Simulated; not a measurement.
input.yaml

```yaml
crystal:
  periodic: [false, false, false]
  atoms:
    - { symbol: Ge, position_ang: [0.0, 0.0, 0.0] }
    - { symbol: C, position_ang: [1.2381, 0.0, 1.7699] }
    - { symbol: H, position_ang: [0.2385, -0.3092, 2.1404] }
    - { symbol: H, position_ang: [2.0057, -0.7111, 2.1404] }
    - { symbol: H, position_ang: [1.4701, 1.0203, 2.1404] }
    - { symbol: H, position_ang: [1.7201, 0.0, 0.3225] }
    - { symbol: O, position_ang: [-0.8337, 1.4443, -0.5894] }
    - { symbol: H, position_ang: [-1.7915, 1.2136, -0.8118] }
    - { symbol: O, position_ang: [-0.8337, -1.4443, -0.5894] }
    - { symbol: H, position_ang: [-1.2883, -1.91, 0.183] }
basis:
  gaussian: { orbitals: def2-SVP }
hamiltonian:
  xc: pbe0
relax:
  f_tol: 0.15
  max_steps: 25
  restrain:
    - { distance: [1, 5], at: 1.11, k: 30.0 }
    - { distance: [0, 1], at: 3.16, k: 30.0 }
    - { distance: [0, 5], at: 2.75, k: 30.0 }
```

Launched with:

```bash
$ dft run input.yaml --threads 2 --pin off --max-ram 3072MiB --backend cpu --events-out ev --progress --plain --runs-dir out
```

Hardware: 2 threads of Arm Neoverse V1, on a shared host.

Roughly how long does this run take, and how much memory?

41 s, with a peak of 0.23 GiB, for 15 ionic steps.
